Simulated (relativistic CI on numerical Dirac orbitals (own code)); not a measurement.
What each ingredient does to the levels of Cm79+

Base calculation: Dirac-Coulomb-Breit CI, KLI orbitals optimised for each configuration, model QED, unscaled Slater integrals.

CI space (outside the closed core [Ne]): 3s2.3p5, 3s2.3p4.3d, 3s.3p6, 3s.3p5.3d, 3s.3p4.3d2, 3p6.3d, 3s2.3p3.3d.4p, 3s2.3p4.4s, 3s.3p4.3d.4s, 3s2.3p4.4p, 3p6.4s, 3s2.3p4.4d, 3s2.3p3.3d.4s, 3s2.3p2.3d2.4s, 3s.3p3.3d2.4s, 3s2.3p2.3d.4s2, 3s2.3p2.3d.4s.4p, 3s2.3p2.3d.4s.4d. Double excitations out of closed p, d and f shells are left out; levels of such configurations are missing from the list, as are those of other unlisted configurations, and high levels can miss mixing partners.

Variants: (1) QED terms removed; (2) configuration mixing switched off. Shifts of the energy above 3s2.3p5 2P°_3/2, in eV, for the lowest level and the first level of each name with at least 55 % of one term (blank where a level changes its place among those of its configuration and J or its character, or is not in the variant):

| Level | Base | Δ(1) | Δ(2) |
| --- | --- | --- | --- |
| 3s2.3p5 2P°_3/2 | 0.00 | 0.00 | 0.00 |
| 3s2.3p4.3d 4F_9/2 | 594.41 | +2.49 | +0.57 |
| 3s2.3p4.3d 2P_1/2 | 607.93 | +2.51 | +3.46 |
| 3s2.3p5 2P°_1/2 | 1270.65 | -0.19 | +1.46 |
| 3s.3p6 2S_1/2 | 1556.77 | +7.94 | +45.34 |
| 3s2.3p4.3d 4D_1/2 | 1582.90 | +3.88 | -1.73 |
| 3s2.3p4.3d 2G_7/2 | 1605.18 | +2.86 | +1.46 |
| 3s2.3p4.3d 2G_9/2 | 1868.63 | +2.28 | +1.70 |
| 3s.3p5.3d 4P°_1/2 | 1892.76 | +14.26 | -1.72 |
| 3s.3p5.3d 2P°_1/2 | 1963.05 | +14.23 | -3.05 |
| 3s.3p5.3d 2F°_5/2 | 1964.66 | +14.26 | -1.72 |
| 3s.3p5.3d 2D°_3/2 | 1969.52 | +14.25 | -1.74 |
| 3s.3p5.3d 4F°_9/2 | 2159.79 | +13.69 | -1.74 |
| 3s.3p5.3d 4D°_7/2 | 2187.59 | +13.69 | -1.72 |
| 3s.3p5.3d 2P°_3/2 | 2264.00 | +13.69 | -2.64 |
| 3s.3p4.3d2 4F_3/2 | 2276.61 | +17.22 | -1.98 |

At this charge energies of transitions that change n are usually good to better than 1 %, and those within a shell (Δn = 0) to a few per cent.

Ionisation energy from the two ground configurations alone: base 10918.5 eV; QED terms removed 10920.9 eV. The NIST ASD value (theoretical) is 10920 eV.

LS names give the leading component of a level, which can be under half, so a name can repeat, a term be missing and a line seem to break the LS rules.

Cost: 3 timed runs behind this took 1.5 to 1.8 s of wall time each, on one thread of Intel Xeon Platinum 8488C (Sapphire Rapids). The hosts were shared with other jobs, which can slow a run.
